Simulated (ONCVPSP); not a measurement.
Building the ONCV potential for neodymium (Nd) (PBE, fully relativistic).

```
Element                 : neodymium (Nd)
Generator               : ONCVPSP 4.0.1
Type                    : optimised norm-conserving Vanderbilt (ONCV)
Functional              : PBE
Relativity              : fully relativistic
Frozen core             : [Kr] 4d10
Valence charge          : 14
Reference configuration : 4f4 5s2 5p6 6s1.5 (charge +0.5)
Partial waves           : 5s+6s: rc 2.40 bohr, ncon 4, nbas 9, qcut 5.6 1/bohr, 2 projectors; 5p: rc 2.75 bohr, ncon 4, nbas 8, qcut 5.6 1/bohr, 1 projector; d scattering state at 0.4 Ha: rc 2.15 bohr, ncon 4, nbas 7, qcut 4 1/bohr, 1 projector; 4f: rc 1.00 bohr, ncon 4, nbas 9, qcut 20.4 1/bohr, 2 projectors, debl 4 Ha
Local potential         : polynomial inside 0.80 bohr (lpopt 5, dvloc0 0 Ha)
Core correction         : Teter function, fcfact 1.5, rcfact 1.72
```

Open shells are filled in proportion to 2j + 1.

In the d channel the program set the typed energies aside and used 0.050 Ha (j = l + 1/2; the other j can differ).

All-electron outer shells of the reference configuration (PBE, scalar-relativistic, ld1.x):

```json
{"shell": "5s", "level (eV)": "-43.30", "outermost node (bohr)": "0.72", "outermost maximum (bohr)": "1.32"}
{"shell": "5p", "level (eV)": "-24.93", "outermost node (bohr)": "0.77", "outermost maximum (bohr)": "1.50"}
{"shell": "6s", "level (eV)": "-5.78", "outermost node (bohr)": "1.77", "outermost maximum (bohr)": "3.69"}
{"shell": "4f", "level (eV)": "-4.56", "outermost node (bohr)": "–", "outermost maximum (bohr)": "0.67"}
```

What the tests gave:

| Item | Value |
| --- | --- |
| Cutoffs needed | 149 Ha and 170 Ha (the cutoffs (Ha) at which the residual kinetic energy of the hardest occupied pseudo-wave falls to 1 and 0.1 mHa per electron) |
| Ghost test | ghosts flagged at negative energy: s at -458.7 eV, p3/2 at -205.6 eV, d5/2 at -17.7 eV, p1/2 at -187.2 eV, d3/2 at -18.6 eV; GHOST(+) flagged for s at 109.3 eV; a true bound ghost makes a file unfit for plane-wave use |
| Configuration tests | tests left out (the all-electron energies of this program are off by 10 to 40 meV for near-neutral 4f atoms) |
| rms error of d²Exc/dni dnj | 10.73 mHa without and 6.87 mHa with the model core |

Generation and tests took about 6.3 s on one core of a shared server CPU.
